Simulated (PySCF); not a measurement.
# How the method moves the HOMO and LUMO of `C=C(C)BC`

Species: C₄H₉B.
SMILES with atom numbers: `[CH2:1]=[C:2]([CH3:3])[BH:4][CH3:5]` (hydrogens: H6, H7 on C1; H8, H9, H10 on C3; H11 on B4; H12, H13, H14 on C5)

Structure used (PBE0-D3(BJ)/def2-SVP), in Å, numbered top down from 1:
```xyz
14
C4H9B angstrom
C     -1.5641    1.2604    0.3763
C     -0.6510    0.2684    0.3620
C     -1.0458   -1.1584    0.6250
B      0.8244    0.6605    0.0493
C      2.0158   -0.3510   -0.0066
H     -2.6280    1.0793    0.5772
H     -1.2689    2.2961    0.1833
H     -0.8241   -1.7965   -0.2467
H     -2.1167   -1.2626    0.8564
H     -0.4728   -1.5812    1.4665
H      1.0556    1.8406   -0.1299
H      2.6911   -0.1437   -0.8529
H      1.7399   -1.4157   -0.0123
H      2.6308   -0.1701    0.8969
```

Basis pcSseg-1 throughout (PySCF), one geometry. Geometry: PBE0-D3(BJ)/def2-SVP, one conformer, isolated molecule.

**Question.** How do the orbital energies, the gap and the dipole change with the method?

**Answer.** 
| method | kind | HOMO (eV) | LUMO (eV) | gap (eV) | μ (D) | SCF cycles |
| --- | --- | --- | --- | --- | --- | --- |
| BLYP | GGA | -6.47 | -2.28 | 4.19 | 0.73 | 14 |
| B97-D | GGA | -6.57 | -2.29 | 4.28 | 0.72 | 14 |
| OPBE | GGA | -6.62 | -2.33 | 4.29 | 0.72 | 14 |
| KT3 | GGA | -6.65 | -2.37 | 4.27 | 0.71 | 14 |
| PBE | GGA | -6.65 | -2.46 | 4.20 | 0.74 | 14 |
| KT2 | GGA | -6.66 | -2.45 | 4.21 | 0.72 | 14 |
| BP86 | GGA | -6.74 | -2.53 | 4.21 | 0.74 | 14 |
| LDA | LDA | -6.81 | -2.69 | 4.12 | 0.76 | 13 |
| B97-2 | global hybrid | -7.45 | -1.50 | 5.96 | 0.67 | 12 |
| B3LYP | global hybrid | -7.48 | -1.68 | 5.80 | 0.68 | 12 |
| PBE0 | global hybrid | -7.71 | -1.49 | 6.21 | 0.67 | 12 |
| mPW1PW91 | global hybrid | -7.72 | -1.49 | 6.23 | 0.67 | 12 |
| BHandHLYP | global hybrid | -8.59 | -0.39 | 8.20 | 0.62 | 11 |
| CAM-B3LYP | range-separated hybrid | -8.98 | -0.34 | 8.64 | 0.63 | 11 |
| wB97X-D | range-separated hybrid | -9.53 | 0.35 | 9.88 | 0.62 | 13 |
| HF | Hartree–Fock | -9.91 | 2.26 | 12.17 | 0.59 | 10 |
| LC-wPBE | range-separated hybrid | -10.37 | 0.77 | 11.14 | 0.57 | 12 |

The HOMO spans 3.89 eV, from BLYP down to LC-wPBE, and the gap runs from 4.12 eV (LDA) to 12.17 eV (HF). Over the methods BLYP (0 %), B97-D (0 %), OPBE (0 %), KT3 (0 %), PBE (0 %), KT2 (0 %), BP86 (0 %), LDA (0 %), B97-2 (21 %), B3LYP (20 %), PBE0 (25 %), mPW1PW91 (25 %), BHandHLYP (50 %), HF (100 %), a straight line through the gap against the share of exact exchange rises by 0.80 eV for each 10 % (correlation coefficient 1.000). The dipole ranges from 0.57 D (LC-wPBE) to 0.76 D (LDA). This basis has no diffuse functions.

The vertical ΔSCF ionisation energy at PBE0/def2-SVPD is 9.78 eV; −ε(HOMO) comes closest to it with HF (9.91 eV).

Time and hardware: 18 timed runs behind this (inputs of 14 atoms) took 4.2 s to 1.8 min of wall time each (median 14 s), on one thread of Arm Neoverse V1 or Arm Neoverse V2. Of these: HF/pcSseg-1 NMR shielding, 4.2 s; B97-2/pcSseg-1 NMR shielding, 9.4 s; CAM-B3LYP/pcSseg-1 NMR shielding, 13 s; PBE/pcSseg-1 NMR shielding, 15 s; BP86/pcSseg-1 NMR shielding, 15 s; TDDFT PBE0/def2-SVPD, 1.8 min. The times give a sense of scale, and aren't a controlled comparison. The hosts were shared with other jobs.
